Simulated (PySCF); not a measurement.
Geometry:
```csv
atom,x (Å),y (Å),z (Å)
W1,0.178,-0.130,-1.054
C2,0.143,-0.178,1.132
C3,1.142,-0.971,1.919
O4,-0.637,0.425,1.987
C5,-1.687,1.284,1.577
H6,2.096,-0.416,1.911
H7,0.829,-1.109,2.964
H8,1.344,-1.940,1.443
H9,-2.062,1.763,2.489
H10,-2.489,0.700,1.106
H11,-1.318,2.042,0.873
C12,0.341,-0.198,-3.104
O13,0.440,-0.245,-4.245
C14,2.236,-0.214,-0.943
O15,3.380,-0.264,-0.898
C16,-1.864,-0.035,-1.296
O17,-2.994,0.026,-1.487
C18,0.259,1.929,-1.129
O19,0.299,3.074,-1.190
C20,0.101,-2.192,-1.010
O21,0.074,-3.336,-0.975
```

PySCF calculation with geometry from PBE0-D3(BJ)/def2-SVP and shielding tensors at KT2/pcSseg-1 (def2-TZVP on W) (GIAO); no solvent model, averaged over atoms made equivalent by symmetry, fast rotation or ring inversion, scalar relativity only through the core potential, one computed conformer.

Shifts are taken against calculated references (same method and geometry level): TMS for ¹³C (σ = 183.22 ppm) and ¹H (σ = 31.18 ppm); ¹⁷O (σ = 330.66 ppm) against H2O.

```
          atoms  nucleus  count  δ (ppm)
     H9/H10/H11       ¹H      3     4.52
            O13      ¹⁷O      1    432.1
       H6/H7/H8       ¹H      3        ?
             C5      ¹³C      1     66.6
             C2      ¹³C      1        ?
             C3      ¹³C      1     48.5
             O4      ¹⁷O      1        ?
O15/O17/O19/O21      ¹⁷O      4    392.9
            C12      ¹³C      1    202.4
C14/C16/C18/C20      ¹³C      4    193.5
```

Question: Complete the table.

Answer: 
- C2: 307.9 ppm, carbon bonded to C, O, W
- H6/H7/H8: 2.95 ppm, hydrogen on a carbon bonded to C
- O4: 380.1 ppm, oxygen bonded to 2 C

W is described by an effective core potential, so it has no shielding of its own here; spin–orbit effects on the atoms bonded to it, which can be large, are absent, and the values of these neighbours are rough. Shifts are as computed, not scaled to solution data. Of 1328 compounds with measured shifts, 309 miss one by over three times the rms of a fit or turn the order of signals round; such compounds aren't used in these exercises. Signals without a measured value on file couldn't be tested in this way. Unscaled 17O shifts of doubly bonded oxygen tend to come out too high, by tens of ppm or more. Experimental scales use liquid or dissolved standards, which lie at an offset from isolated H2O (liquid H2O: subtract about 36 ppm).

The KT2/pcSseg-1 W:def2-TZVP NMR shielding run behind this (21 atoms in its input) took 64 s of wall time on 2 threads of AMD EPYC 9R45, with a peak memory of 2.1 GiB. The host was shared with other jobs, which can slow a run.
